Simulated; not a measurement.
Question: Method: scalar-relativistic Kohn-Sham, PBE, spin-polarised, spherical densities, finite nucleus; open shells are filled with parallel spins first (spin-orbit coupling, left out, can overturn this in heavy ions); Fermi nuclear charge, rms radius of each element as measured or else 0.836 A^(1/3) + 0.57 fm; computed with a radial shooting solver on a logarithmic mesh with Libxc functionals. Response by self-consistent Sternheimer equations with the Hartree and adiabatic LDA kernel, the relativistic mass of each level held fixed and spin-orbit coupling left out. For heavy and open-shell atoms this level of theory can miss by tens of per cent. Rank Np, Cl, Be2+, Kr+, Ho, Cl+, Sm+, Hs3+ (NIST ground configurations) by static dipole polarisability, largest first.

Answer: Ho 148.9, Np 146.9, Sm+ 79.86, Cl 15.83, Hs3+ 12.93, Kr+ 10.96, Cl+ 8.809, Be2+ 0.05526 bohr^3.

Time and hardware: 8 timed runs behind this needed 0.18 to 5.4 s of wall time each (median 2.8 s), on one thread (processor not recorded).
